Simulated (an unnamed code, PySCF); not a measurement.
Species: CF2, charge 0, multiplicity 1. SMILES: F[C]F
Structure (B3LYP-D3(BJ)/def2-TZVP (unnamed code) minimum search):
```xyz
3

F     -1.0201    -0.2528     0.0305
C     -0.0313     0.5961     0.0011
F      1.0410    -0.1446    -0.0312
```

Property: vertical ionisation energy (to the doublet state of charge +1; each state is the SCF solution reached for its spin; for the singlet the Hartree-Fock reference is unstable and T1 is 0.017), in eV. Cores are frozen in MP2, double hybrids, RPA and coupled cluster. Open shells: UHF or UKS. Spin-orbit coupling is left out. No relativistic terms. Basis-set limits of correlation are two-point, X^-3; Hartree-Fock from the larger set. [CCSD(T)-MP2]/basis is that difference in the basis named.

```csv
level,program,vertical ionisation energy (eV),minus last row
HF/aug-cc-pVTZ,unnamed code,11.41,-0.91
HF/aug-cc-pVQZ,unnamed code,11.40,-0.92
SVWN5/def2-TZVPD,unnamed code,12.03,-0.29
PBE/def2-TZVPD,unnamed code,11.79,-0.53
r2SCAN/def2-TZVPD,unnamed code,11.82,-0.50
B3LYP/def2-TZVPD,unnamed code,12.16,-0.16
PBE0/def2-TZVPD,unnamed code,12.01,-0.31
BHLYP/def2-TZVPD,unnamed code,12.24,-0.08
M06-2X/def2-TZVPD,PySCF,12.26,-0.06
CAM-B3LYP/def2-TZVPD,unnamed code,12.25,-0.07
wB97X-V/def2-TZVPD,unnamed code,12.16,-0.16
B2PLYP/def2-TZVPD,unnamed code,12.06,-0.26
MP2/aug-cc-pVDZ,unnamed code,11.93,-0.39
RI-MP2/aug-cc-pVTZ,unnamed code,12.11,-0.21
RI-MP2/aug-cc-pVQZ,unnamed code,12.17,-0.15
"RI-MP2/CBS(aug-cc-pVTZ,aug-cc-pVQZ)",unnamed code,12.23,-0.09
CCSD/aug-cc-pVDZ,unnamed code,12.09,-0.23
CCSD/aug-cc-pVTZ,unnamed code,12.25,-0.07
CCSD(T)/aug-cc-pVDZ,unnamed code,12.04,-0.28
CCSD(T)/aug-cc-pVTZ,unnamed code,12.20,-0.12
"RI-MP2/CBS(aug-cc-pVTZ,aug-cc-pVQZ)+[CCSD(T)-MP2]/aug-cc-pVTZ",unnamed code,12.32,0.00
```

For comparison, minus the highest occupied orbital energy (PySCF): 9.09 eV at PW6B95/def2-TZVPD, 9.77 eV at MN15/def2-TZVPD, 7.44 eV at TPSS/def2-TZVPD.
